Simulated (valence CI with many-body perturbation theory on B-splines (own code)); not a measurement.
**Ts⁵²⁺ in brief**

Method: configuration interaction combined with many-body perturbation theory (CI+MBPT): five valence electrons over a frozen Dirac-Fock core [Kr] 4d10 4f14, radial functions for each j: 9 s, 9 p, 8 d, 6 f, 3 g, 1 h, with the one-electron correlation potential Σ1 (screened to all orders), the two-electron term Σ2, the three-electron term Σ3, Breit, model QED; selected single and double excitations, second order for the rest, scaled by the run's own slope (own B-spline code, finite nucleus).

No measured spectrum was set against this ion. As an estimate, large intervals hold to a few tenths of a per cent, small ones and those within an open d or f shell to about a per cent. The list stops below the first excitations out of the core. The start configuration was taken from a lighter ion of the sequence.

Levels are named by their leading jj configuration (3d3/2^4 stands for four electrons in 3d with j = 3/2), which in mixed levels can hold well under half, so a name can repeat and another be missing.

Rates and lifetimes use the calculated energies. Strong lines usually hold to 10 to 20 %, long lifetimes can be off by a factor of two.

**Question.** What is the ground level?

**Answer.** (5s^2 5p1/2^2 5p3/2) J=3/2, composition 49 % 5s2.5p3 2P° + 28 % 5s2.5p3 2D° + 23 % 5s2.5p3 4S°, g = 1.335.

**Question.** What is the ionisation energy?

**Answer.** 2349.2 eV.

**Question.** Among levels below 3341200 cm⁻¹, which E1 lines absorb most strongly from the ground level?

**Answer.** to (5s^2 5p1/2^2 5d5/2) J=5/2 at 4.922 nm, f = 0.613; to (5s^2 5p1/2^2 5d3/2) J=3/2 at 6.635 nm, f = 0.0471.

**Question.** How well does LS coupling describe the low levels?

**Answer.** Among the lowest 6 levels the leading LS term, summed over configurations, holds 64 % on average. For single configurations the figures are 64 % in LS and 100 % in jj coupling. Terms mix most in the J = 5/2 level at 2031500 cm⁻¹, where the leading one holds 36 %.

**Question.** Where does the other parity begin?

**Answer.** At (5s^2 5p1/2^2 5d3/2) J=3/2, 1507300 cm⁻¹.

Timing: the calculation behind this took 83 s of wall time on one thread of Arm Neoverse V2. The host was shared with other jobs, which can slow a run.
